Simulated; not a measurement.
Ionisation ladder of nobelium, from No22+ to No43+. Each ion is in the ground configuration listed by NIST, and IE = E(next ion) - E(this ion). Method: scalar-relativistic Kohn-Sham, PBE, spin-unpolarised, spherical densities, point nucleus; computed with a radial shooting solver on a logarithmic mesh with Libxc functionals.

| species | configuration | E (hartree) | IE, Delta-SCF (eV) | -e(HOMO) (eV) | HOMO | <r> HOMO (bohr) | IE, NIST (eV) | kind | error (eV) |
|---|---|---|---|---|---|---|---|---|---|
| No22+ | [Hg] | -36427.8328 | 503.53 | 492.13 | 6s | 0.966 | 496 | theory | +7.5 |
| No23+ | [Xe] 4f14 5d10 6s1 | -36409.3285 | 527.16 | 515.65 | 6s | 0.958 | 520 | theory | +7.2 |
| No24+ | [Xe] 4f14 5d10 | -36389.9559 | 710.81 | 694.22 | 5d | 0.654 | 701 | theory | +9.8 |
| No25+ | [Xe] 4f14 5d9 | -36363.8340 | 745.36 | 728.60 | 5d | 0.648 | 734 | theory | +11.4 |
| No26+ | [Xe] 4f14 5d8 | -36336.4426 | 780.29 | 763.36 | 5d | 0.643 | 768 | theory | +12.3 |
| No27+ | [Xe] 4f14 5d7 | -36307.7676 | 815.59 | 798.50 | 5d | 0.638 | 805 | theory | +10.6 |
| No28+ | [Xe] 4f14 5d6 | -36277.7952 | 851.26 | 834.01 | 5d | 0.633 | 840 | theory | +11.3 |
| No29+ | [Xe] 4f14 5d5 | -36246.5121 | 887.28 | 869.88 | 5d | 0.628 | 875 | theory | +12.3 |
| No30+ | [Xe] 4f14 5d4 | -36213.9051 | 923.65 | 906.10 | 5d | 0.624 | 934 | theory | -10.3 |
| No31+ | [Xe] 4f14 5d3 | -36179.9615 | 960.36 | 942.66 | 5d | 0.619 | 969 | theory | -8.6 |
| No32+ | [Xe] 4f14 5d2 | -36144.6691 | 997.39 | 979.55 | 5d | 0.615 | 1010 | theory | -12.6 |
| No33+ | [Xe] 4f14 5d1 | -36108.0157 | 1034.7 | 1016.8 | 5d | 0.610 | 1045 | theory | -10.3 |
| No34+ | [Xe] 4f14 | -36069.9900 | 1254.6 | 1235.6 | 5p | 0.565 | 1220 | theory | +34.6 |
| No35+ | [Kr] 4d10 4f14 5s2 5p5 | -36023.8838 | 1295.2 | 1276.0 | 5p | 0.562 | 1260 | theory | +35.2 |
| No36+ | [Kr] 4d10 4f14 5s2 5p4 | -35976.2872 | 1335.9 | 1316.7 | 5p | 0.559 | 1300 | theory | +35.9 |
| No37+ | [Kr] 4d10 4f14 5s2 5p3 | -35927.1921 | 1376.9 | 1357.6 | 5p | 0.555 | 1350 | theory | +26.9 |
| No38+ | [Kr] 4d10 4f14 5s2 5p2 | -35876.5905 | 1418.2 | 1398.7 | 5p | 0.552 | 1500 | theory | -81.8 |
| No39+ | [Kr] 4d10 4f14 5s2 5p1 | -35824.4744 | 1459.6 | 1440.1 | 5p | 0.549 | 1550 | theory | -90.4 |
| No40+ | [Kr] 4d10 4f14 5s2 | -35770.8344 | 1710.3 | 1688.7 | 5s | 0.501 | 1680 | theory | +30.3 |
| No41+ | [Kr] 4d10 4f14 5s1 | -35707.9832 | 1756.2 | 1734.5 | 5s | 0.498 | 1730 | theory | +26.2 |
| No42+ | [Kr] 4d10 4f14 | -35643.4441 | 2090.9 | 2052.9 | 4f | 0.281 | 1920 | theory | +170.9 |
| No43+ | [Kr] 4d10 4f13 | -35566.6064 | 2169.2 | 2130.8 | 4f | 0.279 | 2010 | theory | +159.2 |

Reference values: NIST Atomic Spectra Database (exp. = measured, semi-emp. = semi-empirical, theory = theoretical value adopted there). The ionisation energy per charge of the ion left behind rises most, in proportion, at No24+ ([Xe] 4f14 5d10), from 21.965 to 28.433 eV. Spin polarisation and multiplet splitting are left out, so open shells lie too high by an amount that depends on their filling. Spin-orbit splitting is averaged out at the scalar-relativistic level.

Beside tabulated values, note that spin-unpolarised runs miss the spin-polarisation part of the exchange energy of open shells, and scalar-relativistic runs lack spin-orbit coupling.

Timing: 23 timed runs behind this needed 0.12 to 0.18 s of wall time each (median 0.15 s), on one thread (processor not recorded).
